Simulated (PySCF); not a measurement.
Computed with PBE-D3(BJ)/def2-TZVP // r2SCAN-D4/def2-TZVP run with PySCF.

```python
import json, numpy as np
from pyscf import gto, dft
from fastk import lowrank_exchange
atoms = """
F     -0.807961    -1.246085    -0.478898
Si     0.002282    -0.000270     0.041275
F     -0.718804     1.303947    -0.466841
F      1.441687    -0.047614    -0.595121
H      0.082797    -0.009978     1.499586
"""
def scf(charge, spin, dm0=None):
    mol = gto.M(atom=atoms, basis='def2-tzvp', ecp={}, charge=charge, spin=spin, verbose=4, max_memory=3780)
    mf = dft.KS(mol, xc='pbe').density_fit(auxbasis="def2-universal-jkfit")
    mf.disp = 'd3bj'
    mf.grids.level = 3
    mf.conv_tol = 1e-8
    mf.max_cycle = 60
    mf.kernel(dm0)
    if not mf.converged:
        mf = mf.newton().run(mf.mo_coeff, mf.mo_occ).undo_soscf()
    return mf
mf = scf(0, 0)
lowrank_exchange(mf)  # same exchange matrices as the stock routine, built faster for response steps
e, occ = np.ravel(mf.mo_energy), np.ravel(mf.mo_occ)
ev = 27.211386245988
occupied, empty = np.sort(e[occ > 0]) * ev, np.sort(e[occ == 0]) * ev
print("highest occupied levels (eV):", np.round(occupied[-6:], 3))
print("lowest empty levels (eV):", np.round(empty[:6], 3))
res = dict(converged=bool(mf.converged), energy=mf.e_tot, dispersion=float(mf.get_dispersion()) if mf.do_disp() else 0.0, nlc=bool(mf.do_nlc()), nao=mf.mol.nao, cycles=mf.cycles,
           occupied=occupied[-8:].tolist(), empty=empty[:8].tolist(), dipole=mf.dip_moment().tolist(), s2=float(mf.spin_square()[0]),
           mulliken=mf.mulliken_pop(verbose=3)[1].tolist(), meta_lowdin=mf.mulliken_meta(verbose=3)[1].tolist())
mf.grids = dft.gen_grid.Grids(mf.mol).set(level=1).build()  # coarser grid for the response steps
for singlet, n in ((True, 6), (False, 3)):
    td = mf.TDA(); td.singlet = singlet; td.nstates = n; td.conv_tol = 1e-4; td.kernel(); td.analyze(verbose=3)
    res["singlets" if singlet else "triplets"] = dict(e=(td.e * ev).tolist(), converged=np.ravel(td.converged).tolist(), f=td.oscillator_strength().tolist() if singlet else None)
json.dump(res, open("result.json", "w"))
```

Output (fastk is a local helper that only speeds up exchange builds; the second block of atomic charges is the meta-Löwdin one):

```
nuclear repulsion = 188.230125800323
number of shells = 50
number of NR pGTOs = 209
number of NR cGTOs = 136
basis = def2-tzvp
ecp = {}

******** <class 'pyscf.df.df_jk.DFRKS'> ********
method = DFRKS
initial guess = minao
damping factor = 0
level_shift factor = 0
DIIS = <class 'pyscf.scf.diis.CDIIS'>
diis_start_cycle = 1
diis_space = 8
diis_damp = 0
SCF conv_tol = 1e-08
SCF conv_tol_grad = None
SCF max_cycles = 60
direct_scf = False
XC library pyscf.dft.libxc version 7.1.2
    S. Lehtola, C. Steigemann, M. J. T. Oliveira, and M. A. L. Marques,  SoftwareX 7, 1–5 (2018)
XC functionals = pbe
    J. P. Perdew, K. Burke, and M. Ernzerhof,  Phys. Rev. Lett. 77, 3865 (1996)
    J. P. Perdew, K. Burke, and M. Ernzerhof,  Phys. Rev. Lett. 78, 1396 (1997)
    J. P. Perdew, K. Burke, and M. Ernzerhof,  Phys. Rev. Lett. 77, 3865 (1996)
    J. P. Perdew, K. Burke, and M. Ernzerhof,  Phys. Rev. Lett. 78, 1396 (1997)
radial grids:
    Treutler-Ahlrichs [JCP 102, 346 (1995); DOI:10.1063/1.469408] (M4) radial grids

becke partition: Becke, JCP 88, 2547 (1988); DOI:10.1063/1.454033
grids dens level: 3
symmetrized grids: False
small_rho_cutoff = 0
Initial guess from minao.
tot grids = 71776
Calc dispersion correction with DFTD3.
Parameters: xc=pbe, version=d3bj, atm=False
init E= -589.83217075014
  HOMO = -0.384742274604356  LUMO = -0.0136710517990838  gap/eV = 10.09736
cycle= 1 E= -589.415676784083  delta_E= 0.416  |g|= 0.922  |ddm|= 2.04
  HOMO = -0.246656967400668  LUMO = 0.0156866732738422  gap/eV = 7.13873
cycle= 2 E= -589.002573983629  delta_E= 0.413  |g|= 1.92  |ddm|= 1.19
  HOMO = -0.343975045542235  LUMO = 0.00818849247376545  gap/eV = 9.58286
cycle= 3 E= -589.539774301558  delta_E= -0.537  |g|= 0.0403  |ddm|= 0.818
  HOMO = -0.352867263951779  LUMO = 0.0045148883196128  gap/eV = 9.72486
cycle= 4 E= -589.54010644139  delta_E= -0.000332  |g|= 0.0165  |ddm|= 0.0486
  HOMO = -0.351308331935857  LUMO = 0.00501258626342049  gap/eV = 9.69599
cycle= 5 E= -589.540158529255  delta_E= -5.21e-05  |g|= 0.00292  |ddm|= 0.0125
  HOMO = -0.351042553451934  LUMO = 0.00526448444517016  gap/eV = 9.69561
cycle= 6 E= -589.540160094176  delta_E= -1.56e-06  |g|= 0.000617  |ddm|= 0.00274
  HOMO = -0.351126023523666  LUMO = 0.00520936753368934  gap/eV = 9.69638
cycle= 7 E= -589.540160152157  delta_E= -5.8e-08  |g|= 5.38e-05  |ddm|= 0.000394
  HOMO = -0.35112518717209  LUMO = 0.00520980110290971  gap/eV = 9.69637
cycle= 8 E= -589.540160152601  delta_E= -4.44e-10  |g|= 6.55e-06  |ddm|= 3.64e-05
  HOMO = -0.351124596287469  LUMO = 0.00521002151575094  gap/eV = 9.69636
Extra cycle  E= -589.540160152589  delta_E= 1.19e-11  |g|= 1.06e-05  |ddm|= 7.04e-06
converged SCF energy = -589.540160152589
highest occupied levels (eV): [-11.28  -11.28  -10.652 -10.652 -10.2    -9.555]
lowest empty levels (eV): [0.142 0.142 0.364 2.204 3.353 4.758]
Calc dispersion correction with DFTD3.
Parameters: xc=pbe, version=d3bj, atm=False
Dipole moment(X, Y, Z, Debye):  0.06689, -0.00800,  1.21117
 ** Mulliken atomic charges  **
charge of    0F =     -0.24392
charge of    1Si =      0.76465
charge of    2F =     -0.24391
charge of    3F =     -0.24392
charge of    4H =     -0.03289
 ** Mulliken atomic charges  **
charge of    0F =     -0.46365
charge of    1Si =      1.51282
charge of    2F =     -0.46365
charge of    3F =     -0.46365
charge of    4H =     -0.12187
tot grids = 24784

******** <class 'pyscf.tdscf.rks.TDA'> for <class 'pyscf.df.df_jk.DFRKS'> ********
nstates = 6 singlet
deg_eia_thresh = 1.000e-03
wfnsym = None
conv_tol = 0.0001
eigh lindep = 1e-12
eigh level_shift = 0
eigh max_cycle = 100

Excitation energies (eV)
[10.07349411 10.07353892 10.40259918 10.57502988 10.57510935 10.66234169]

** Singlet excitation energies and oscillator strengths **
Excited State   1:     10.07349 eV    123.08 nm  f=0.0704
Excited State   2:     10.07354 eV    123.08 nm  f=0.0704
Excited State   3:     10.40260 eV    119.19 nm  f=0.1526
Excited State   4:     10.57503 eV    117.24 nm  f=0.0259
Excited State   5:     10.57511 eV    117.24 nm  f=0.0259
Excited State   6:     10.66234 eV    116.28 nm  f=0.0000

******** <class 'pyscf.tdscf.rks.TDA'> for <class 'pyscf.df.df_jk.DFRKS'> ********
nstates = 3 triplet
deg_eia_thresh = 1.000e-03
wfnsym = None
conv_tol = 0.0001
eigh lindep = 1e-12
eigh level_shift = 0
eigh max_cycle = 100

Excitation energies (eV)
[9.19808007 9.19852253 9.42501599]

** Triplet excitation energies and oscillator strengths **
Excited State   1:      9.19808 eV    134.79 nm  f=0.0000
Excited State   2:      9.19852 eV    134.79 nm  f=0.0000
Excited State   3:      9.42502 eV    131.55 nm  f=0.0000
```

Cost: about 40 core-seconds (a rough figure).
